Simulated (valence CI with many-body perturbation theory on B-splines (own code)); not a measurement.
Rn80+: E2, E3, M1, M2 decay

Level of theory: valence CI with perturbative core correlation (CI+MBPT): four valence electrons over a frozen Dirac-Fock core [He], a basis of 11 s, 11 p, 10 d, 8 f, 5 g, 2 h functions for each j, with the one-electron correlation potential Σ1 (screened to all orders), the two-electron term Σ2, the three-electron term Σ3, Breit, model QED; selected single and double excitations, second order for the rest, scaled by the run's own slope (own B-spline code, finite nucleus).

The last digits are not significant, and no measured levels were compared; by estimate large intervals hold to a few tenths of a per cent, small ones and those within an open d or f shell to about a per cent. Among the levels kept, up to 1100 cm⁻¹ of a level comes from second order outside the variational space, and about a tenth of that is noise between levels of different J, which matters for small intervals.

Lines 1 to 50 of 86 in falling wavelength, among levels below 21711 eV, chosen from the decays that carry over 1 % of a level's rate. Wavelengths and rates use the calculated energies. Electric multipoles are in the length gauge, E1 and E2 with the static RPA response of the core. Weak lines are less certain than strong ones. Lines between different terms over intervals too small for the method are left out, as are lines whose strength nearly cancels. The highest levels of a list are the least certain.

Levels are named by their leading jj configuration (3d3/2^4 stands for four electrons in 3d with j = 3/2), which in mixed levels can hold well under half, so a name can repeat and another be missing. Letters in brackets count levels of one name in rising energy.

| λ vac (Å) | Upper | Lower | Type | A (s⁻¹) | Branch % |
| --- | --- | --- | --- | --- | --- |
| 4.370 | (2s 2p1/2 2p3/2^2) J=2 [a] | (2s 2p1/2^2 2p3/2) J=2 | M1 | 1.57e+11 | 1.1 |
| 4.320 | (2s^2 2p1/2 2p3/2) J=1 | (2s^2 2p1/2^2) J=0 | M1 | 1.39e+11 | 100.0 |
| 4.294 | (2s^2 2p1/2 2p3/2) J=2 | (2s^2 2p1/2^2) J=0 | E2 | 1.43e+09 | 100.0 |
| 4.263 | (2s^2 2p3/2^2) J=2 | (2s^2 2p1/2 2p3/2) J=2 | M1 | 1.08e+11 | 20.7 |
| 4.238 | (2s^2 2p3/2^2) J=2 | (2s^2 2p1/2 2p3/2) J=1 | M1 | 1.07e+11 | 20.6 |
| 4.126 | (2s^2 2p3/2^2) J=0 | (2s^2 2p1/2 2p3/2) J=1 | M1 | 2.28e+11 | 41.0 |
| 1.027 | (2s 2p1/2^2 3p1/2) J=0 | (2s 2p1/2^2 2p3/2) J=1 | M1 | 2.86e+11 | 2.5 |
| 1.020 | (2s^2 2p3/2 3p1/2) J=2 | (2s^2 2p3/2^2) J=0 | E2 | 1.39e+12 | 8.9 |
| 1.018 | (2s^2 2p1/2 3p1/2) J=1 | (2s^2 2p1/2 2p3/2) J=2 | E2 | 3.62e+12 | 43.6 |
| 1.018 | (2s^2 2p1/2 3p1/2) J=1 | (2s^2 2p1/2 2p3/2) J=2 | M1 | 2.43e+11 | 2.9 |
| 1.018 | (2s 2p1/2^2 3p1/2) J=0 | (2s 2p1/2^2 2p3/2) J=2 | E2 | 7.20e+12 | 63.8 |
| 1.016 | (2s^2 2p1/2 3p1/2) J=1 | (2s^2 2p1/2 2p3/2) J=1 | E2 | 3.62e+12 | 43.6 |
| 1.013 | (2s^2 2p3/2 3p1/2) J=1 | (2s^2 2p3/2^2) J=2 | E2 | 3.65e+12 | 21.2 |
| 1.013 | (2s^2 2p3/2 3p1/2) J=1 | (2s^2 2p3/2^2) J=2 | M1 | 2.41e+11 | 1.4 |
| 1.013 | (2s^2 2p3/2 3p1/2) J=2 | (2s^2 2p3/2^2) J=2 | E2 | 5.06e+12 | 32.6 |
| 1.012 | (2s^2 2p1/2 3p1/2) J=0 | (2s^2 2p1/2 2p3/2) J=2 | E2 | 7.18e+12 | 50.5 |
| 1.011 | (2s^2 2p1/2 3p1/2) J=0 | (2s^2 2p1/2 2p3/2) J=1 | M1 | 2.81e+11 | 2.0 |
| 1.008 | (2s 2p3/2^2 3p1/2) J=0 | (2s 2p3/2^3) J=2 | E2 | 3.80e+12 | 7.6 |
| 0.9614 | (2s 2p1/2 2p3/2 3p3/2) J=4 | (2s 2p1/2 2p3/2^2) J=2 [b] | E2 | 1.84e+11 | 2.4 |
| 0.9596 | (2s^2 2p3/2 3d5/2) J=4 | (2s 2p1/2 2p3/2^2) J=2 [b] | E2 | 1.16e+11 | 1.7 |
| 0.9526 | (2s 2p1/2 2p3/2 3p3/2) J=4 | (2s 2p1/2 2p3/2^2) J=3 | E2 | 1.43e+12 | 18.7 |
| 0.9516 | (2s 2p1/2 2p3/2 3p3/2) J=0 [b] | (2s 2p1/2 2p3/2^2) J=2 [b] | E2 | 4.16e+12 | 5.1 |
| 0.9515 | (2s 2p1/2 2p3/2 3p3/2) J=3 [a] | (2s 2p1/2 2p3/2^2) J=2 [a] | E2 | 2.35e+12 | 3.3 |
| 0.9515 | (2s^2 2p3/2 3p3/2) J=2 | (2s^2 2p3/2^2) J=0 | E2 | 1.49e+12 | 6.0 |
| 0.9508 | (2s^2 2p3/2 3d5/2) J=4 | (2s 2p1/2 2p3/2^2) J=3 | E2 | 9.55e+11 | 13.7 |
| 0.9505 | (2s 2p1/2 2p3/2 3p3/2) J=1 [d] | (2s 2p1/2 2p3/2^2) J=2 [b] | E2 | 2.35e+12 | 1.7 |
| 0.9501 | (2s 2p1/2 2p3/2 3p3/2) J=1 [d] | (2s 2p1/2 2p3/2^2) J=1 [a] | E2 | 2.11e+12 | 1.5 |
| 0.9499 | (2s 2p1/2^2 3p3/2) J=2 | (2s 2p1/2^2 2p3/2) J=2 | E2 | 2.44e+12 | 1.4 |
| 0.9495 | (2s^2 2p1/2 3p3/2) J=2 | (2s^2 2p1/2 2p3/2) J=2 | E2 | 2.56e+12 | 16.5 |
| 0.9494 | (2s^2 2p1/2 3p3/2) J=1 | (2s^2 2p1/2 2p3/2) J=2 | E2 | 1.85e+12 | 15.4 |
| 0.9492 | (2s 2p1/2 2p3/2 3p3/2) J=4 | (2s 2p1/2 2p3/2^2) J=2 [a] | E2 | 9.17e+10 | 1.2 |
| 0.9486 | (2s^2 2p3/2 3p3/2) J=3 | (2s^2 2p3/2^2) J=2 | E2 | 2.93e+12 | 12.5 |
| 0.9485 | (2s^2 2p3/2 3p3/2) J=1 | (2s^2 2p3/2^2) J=2 | E2 | 2.94e+12 | 11.5 |
| 0.9482 | (2s^2 2p1/2 3p3/2) J=2 | (2s^2 2p1/2 2p3/2) J=1 | E2 | 1.11e+12 | 7.2 |
| 0.9481 | (2s^2 2p1/2 3p3/2) J=1 | (2s^2 2p1/2 2p3/2) J=1 | E2 | 1.85e+12 | 15.5 |
| 0.9433 | (2s^2 2p3/2 3p3/2) J=0 | (2s^2 2p3/2^2) J=2 | E2 | 7.48e+12 | 24.1 |
| 0.9396 | (2s 2p1/2 2p3/2 3p3/2) J=0 [b] | (2s 2p1/2 2p3/2^2) J=2 [a] | E2 | 1.01e+12 | 1.2 |
| 0.9303 | (2s 2p1/2 2p3/2 3d5/2) J=5 | (2s 2p1/2 2p3/2^2) J=3 | M2 | 2.75e+11 | 53.0 |
| 0.9303 | (2s 2p1/2 2p3/2 3d5/2) J=5 | (2s 2p1/2 2p3/2^2) J=3 | E3 | 1.59e+10 | 3.1 |
| 0.9277 | (2s 2p1/2 2p3/2 3p3/2) J=4 | (2s^2 2p3/2^2) J=2 | M2 | 1.08e+11 | 1.4 |
| 0.9260 | (2s^2 2p3/2 3d5/2) J=4 | (2s^2 2p3/2^2) J=2 | M2 | 1.66e+11 | 2.4 |
| 0.7814 | (2s 2p1/2 2p3/2 3p3/2) J=3 [a] | (2s 2p1/2^2 2p3/2) J=2 | E2 | 1.07e+12 | 1.5 |
| 0.7798 | (2s 2p1/2 2p3/2 3p3/2) J=4 | (2s 2p1/2^2 2p3/2) J=2 | E2 | 1.43e+12 | 18.6 |
| 0.7786 | (2s^2 2p3/2 3d5/2) J=4 | (2s 2p1/2^2 2p3/2) J=2 | E2 | 2.66e+12 | 38.1 |
| 0.7779 | (2s 2p1/2 2p3/2 3p3/2) J=1 [d] | (2s 2p1/2^2 2p3/2) J=1 | E2 | 2.39e+12 | 1.7 |
| 0.7775 | (2s^2 2p1/2 3p3/2) J=2 | (2s^2 2p1/2^2) J=0 | E2 | 3.74e+12 | 24.1 |
| 0.7775 | (2s^2 2p1/2 3p3/2) J=1 | (2s^2 2p1/2^2) J=0 | M1 | 1.68e+11 | 1.4 |
| 0.7759 | (2s^2 2p3/2 3p3/2) J=3 | (2s^2 2p1/2 2p3/2) J=2 | E2 | 1.90e+12 | 8.1 |
| 0.7759 | (2s^2 2p3/2 3p3/2) J=1 | (2s^2 2p1/2 2p3/2) J=2 | E2 | 4.09e+12 | 16.1 |
| 0.7751 | (2s^2 2p3/2 3p3/2) J=3 | (2s^2 2p1/2 2p3/2) J=1 | E2 | 2.81e+12 | 12.0 |

Cost: the run behind this took 1.8 min of wall time on one thread of Arm Neoverse V1. The host was shared with other jobs.
